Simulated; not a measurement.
Complexes of W with 0 d electrons: PBE0-D4/def2-TZVPD single points on relaxed structures, gas phase. Core potentials for W, no spin–orbit coupling. A negative affinity means that the extra electron isn't bound at that geometry and level; within about 0.2 eV of zero the sign isn't settled. Names give formal oxidation states. A dash marks a value that wasn't run or was left out as unsound. The structures are stationary points that may keep the symmetry of their start. Remarks come from the PBE and PBE0 runs and from stability tests at other levels; not every state was tested. A HOMO above zero means that the electron is unbound at that level and held by the basis, or that self-interaction error raises the level; the energy of removing that electron tells which.

```json
{"species": "[WO3Cl]- (WClO3⁻)", "atoms": "5", "state": "singlet", "geometry": "r2SCAN-D4/def2-SVPD", "HOMO (eV)": "-3.58", "LUMO (eV)": "–", "gap (eV)": "–", "vertical EA (eV)": "–", "point group (within 0.1 Å)": "C3v", "remarks": "–"}
{"species": "[WO3S]2- (WSO3²⁻)", "atoms": "5", "state": "singlet", "geometry": "PBE-D4/def2-SVPD", "HOMO (eV)": "2.40", "LUMO (eV)": "–", "gap (eV)": "–", "vertical EA (eV)": "–", "point group (within 0.1 Å)": "C3v", "remarks": "HOMO above zero at PBE or PBE0"}
{"species": "[WO3F]- (WO3F⁻)", "atoms": "5", "state": "singlet", "geometry": "r2SCAN-D4/def2-SVPD", "HOMO (eV)": "-3.33", "LUMO (eV)": "–", "gap (eV)": "–", "vertical EA (eV)": "–", "point group (within 0.1 Å)": "C3v", "remarks": "–"}
{"species": "W(NH)2Br2 (WBr2N2H2)", "atoms": "7", "state": "singlet", "geometry": "PBE-D4/def2-SVP", "HOMO (eV)": "-8.11", "LUMO (eV)": "-2.70", "gap (eV)": "5.41", "vertical EA (eV)": "1.17", "point group (within 0.1 Å)": "C2v", "remarks": "restricted SCF unstable in HF, HOMO above zero (-1 doublet)"}
{"species": "WO2(CH3)2 (C2H6O2W)", "atoms": "11", "state": "singlet", "geometry": "PBE0-D4/def2-SVP", "HOMO (eV)": "-8.70", "LUMO (eV)": "-2.40", "gap (eV)": "6.30", "vertical EA (eV)": "0.65", "point group (within 0.1 Å)": "C2v", "remarks": "HOMO above zero (-1 doublet)"}
{"species": "WO2F2", "atoms": "5", "state": "singlet", "geometry": "PBE-D4/def2-SVP", "HOMO (eV)": "-9.83", "LUMO (eV)": "-2.87", "gap (eV)": "6.96", "vertical EA (eV)": "0.69", "point group (within 0.1 Å)": "C2v", "remarks": "HOMO above zero (-1 doublet)"}
{"species": "W(CMe)(NH2)3 (C2H9N3W)", "atoms": "15", "state": "singlet", "geometry": "r2SCAN-D4/def2-SVP", "HOMO (eV)": "-6.07", "LUMO (eV)": "-0.33", "gap (eV)": "5.73", "vertical EA (eV)": "-0.55", "point group (within 0.1 Å)": "–", "remarks": "restricted SCF unstable in HF, HOMO above zero (-1 doublet)"}
```

The gap (eV) runs from 5.41 (W(NH)2Br2) to 6.96 (WO2F2). The vertical EA (eV) runs from -0.55 (W(CMe)(NH2)3) to 1.17 (W(NH)2Br2).

Wall time of the runs, where recorded: PBE0-D4/def2-TZVP single point (4 runs, 5 to 15 atoms), 1.4 to 6.5 s each on 2 to 4 threads; PBE-D4/def2-SVPD relaxation (5 atoms), 4.3 s on 4 threads; PBE0-D4/def2-SVP relaxation (11 atoms), 6.5 s on 4 threads; PBE0-D4/def2-TZVPD single point (17 runs, 5 to 15 atoms), 1.9 to 34 s each on 2 to 4 threads, plus one NVIDIA H100 GPU for 2 of the runs; PBE-D4/def2-SVP relaxation (2 runs, 5 to 7 atoms), 4.3 to 17 s each on 2 to 4 threads; r2SCAN-D4/def2-SVPD relaxation (2 runs, 5 atoms), 9 to 13 s each on 4 threads; r2SCAN-D4/def2-SVP relaxation (15 atoms), 20 s on 2 threads. They ran on 2 to 4 threads of various AMD EPYC, Arm Neoverse and Intel Xeon processors, plus one NVIDIA H100 GPU for 2 of the runs. The times give a sense of scale, and aren't a controlled comparison. The hosts and some GPUs were shared, so the times are rough. The program was a development build.
